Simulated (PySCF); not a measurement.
# Finite-field polarisability of At⁻ (astatine, charge -1)

[Rn], closed-shell 1S. All numbers are calculated (PySCF 2.14, a scalar-relativistic core potential, in def2-SVPD with the def2 core potential (60 electrons)). Frozen: 5s2 5p6 5d10. Energy changes in a uniform field (μhartree):

```tsv
axis	F (au)	HF	MP2	CCSD	CCSD(T)
x	0.0017	-97.764	-103.889	-104.721	-106.202
x	0.0034	-391.174	-415.689	-419.026	-424.954
```

(1) Derive α along x at CCSD(T) from the two fields.

(2) And the mean polarisability at each level?

The polarisability of an anion needs two sets of diffuse s and p functions; this basis lacks them, so these values show the method and not the converged property.

A double-zeta set is small for polarisabilities.

## Answers

(1) With ΔE = −αF²/2 − γF⁴/24, α = −(16 ΔE(F) − ΔE(2F))/(6F²) = 73.49 bohr³.

(2) HF 67.65, MP2 71.89, CCSD 72.46, CCSD(T) 73.49 bohr³.
